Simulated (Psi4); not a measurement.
Internal rotation in SMILES c1coc(-c2cccs2)c1 (C₈H₆OS). Scanned: dihedral O3–C4–C5–S9; all other coordinates were relaxed at GFN2-xTB. Points at φ and −φ are mirror images.

Geometry of the scan point at -20° (Å):
```
16

C     -2.8724    -0.0659     0.9198
C     -2.8485     0.5221    -0.3081
O     -1.5943     0.5907    -0.7786
C     -0.7845     0.0345     0.1509
C      0.6293    -0.0089    -0.0835
C      1.6317    -0.2252     0.8246
C      2.9097    -0.2458     0.2339
C      2.8689    -0.0582    -1.1111
S      1.2653     0.1482    -1.6926
C     -1.5313    -0.3818     1.2270
H     -3.7330    -0.2512     1.5292
H     -3.6266     0.9196    -0.9288
H      1.4546    -0.3488     1.8771
H      3.8198    -0.3926     0.7874
H      3.6859    -0.0262    -1.8040
H     -1.1661    -0.8618     2.1111
```

Calculation: PBE-D3(BJ)/def2-SVP // GFN2-xTB in Psi4.

Scanned values (°): -160, -140, -120, -100, -80, -60, -40, -20, 0, 20, 40, 60, 80, 100, 120, 140, 160, 180.

Task: Locate the minima and the barriers on this grid.

Result: Lower than their neighbours: 0° (0.1 kcal/mol), 180° (0.0 kcal/mol). Higher than their neighbours: -100° (4.8 kcal/mol), 100° (4.8 kcal/mol). The whole profile spans 4.8 kcal/mol.
